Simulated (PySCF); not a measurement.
Cost against size for one kind of job: GIAO PBE0/pcSseg-1 NMR shielding, non-relativistic, gas phase (PySCF); work: shieldings, charges and field gradients. Hardware: one thread of an Arm Neoverse N1 (shared host). Times come from a shared host and carry two figures at best.

```csv
species (SMILES),atoms,electrons,basis functions,SCF cycles,wall time
C=C(Cl)OC,10,48,117,14,?
BN(B)CC(F)(F)F,14,62,166,13,36 s
C/C=C\[P@H](=S)CC#N,16,76,190,14,46 s
CB(C)[C@@H](C#N)[C@H](C)S,21,76,220,14,?
C=C[B@H-]([NH3+])CCC(Cl)Cl,21,88,227,14,88 s
```

Problem. Estimate the withheld figures.

Solution. `C=C(Cl)OC`: 15 s; `CB(C)[C@@H](C#N)[C@H](C)S`: 81 s.

Problem. With all rows, how does the wall time grow with the number of basis functions N?

Solution. A straight line through log(time) against log(N) has slope 2.6 between N = 117 and 227, and the rows scatter about it by a factor of about 1.1 (standard error of the fit). This is a fit to these rows, whose iteration counts differ, not the method's formal scaling.
